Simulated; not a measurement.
Species: Ni2+. Configuration: [Ne] 3s1 3p6 3d9 (not the ground configuration). Calculated with a radial shooting solver on a logarithmic mesh with Libxc functionals: non-relativistic Kohn-Sham, AM05, spin-polarised, spherical densities, point nucleus; open shells are filled with parallel spins first.

Unscreened Slater integrals over Kohn-Sham orbitals (cm^-1). They are taken over the spin-up orbitals. Empty in this configuration: 4s.

| integral | value |
|---|---|
| F0(3d,3d) | 218000 |
| F2(3d,3d) | 100080 |
| F4(3d,3d) | 62111 |
| F0(3d,3p) | 234190 |
| F2(3d,3p) | 110060 |
| G1(3d,3p) | 136020 |
| G3(3d,3p) | 82405 |
| F0(3d,3s) | 238140 |
| G2(3d,3s) | 102780 |
| F0(3d,2p) | 306530 |
| F2(3d,2p) | 59243 |
| G1(3d,2p) | 44350 |
| G3(3d,2p) | 25209 |
| F0(3d,4s) | 106210 |
| G2(3d,4s) | 12428 |
| F0(3p,3p) | 254620 |
| F2(3p,3p) | 127150 |
| F0(3p,3s) | 259110 |
| G1(3p,3s) | 171410 |
| F0(3p,2p) | 346560 |
| F2(3p,2p) | 69091 |
| G0(3p,2p) | 26633 |
| G2(3p,2p) | 28046 |
| F0(3p,4s) | 108300 |
| G1(3p,4s) | 6920.4 |
| F0(3s,3s) | 264020 |
| F0(3s,2p) | 352060 |
| G1(3s,2p) | 28758 |
| F0(3s,4s) | 108660 |
| G0(3s,4s) | 5019.1 |
| F0(2p,2p) | 924580 |
| F2(2p,2p) | 436590 |
| F0(2p,4s) | 116210 |
| G1(2p,4s) | 2581.3 |
| F0(4s,4s) | 84358 |

Derived for the open shells (J is the average intra-shell exchange parameter used in DFT+U). 3d: Racah B = F2/49 - 5 F4/441 = 1338 cm^-1, C = 35 F4/441 = 4929 cm^-1, C/B = 3.68, F4/F2 = 0.621, J = (F2 + F4)/14 = 11590 cm^-1.

Time and hardware: the calculation behind this needed 0.16 s of wall time on one thread (processor not recorded).
